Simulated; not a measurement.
Input file:

```yaml
crystal:
  periodic: [false, false, false]
  atoms:
    - { symbol: B, position_ang: [0.0, 0.0, 0.0] }
    - { symbol: Cl, position_ang: [0.0, 0.0, 2.21] }
    - { symbol: H, position_ang: [1.0305, 0.0, -0.595] }
    - { symbol: F, position_ang: [-1.1431, 0.0, -0.66] }
    - { symbol: O, position_ang: [0.0715, -1.6212, 0.5392] }
    - { symbol: H, position_ang: [-0.475, -2.2058, -0.077] }
    - { symbol: H, position_ang: [0.053, -1.2026, 1.6085] }
basis:
  gaussian: { orbitals: def2-SVP }
hamiltonian:
  xc: b3lyp
  dispersion: d4
relax:
  f_tol: 0.15
  max_steps: 25
  restrain:
    - { distance: [0, 4], at: 2.61, k: 30.0 }
    - { distance: [6, 1], at: 2.57, k: 30.0 }
    - { distance: [0, 1], at: 1.86, k: 30.0 }
    - { distance: [6, 4], at: 1.01, k: 30.0 }
```

Command:

```bash
$ dft run input.yaml --threads 1 --pin off --max-ram 2048MiB --backend cpu --events-out ev --progress --plain --runs-dir out
```

Hardware: 1 thread of Arm Neoverse V2, on a shared host.

Question: Roughly how long does this run take, and how much memory?

Answer: 22 s, with a peak of 0.16 GiB, for 7 ionic steps.
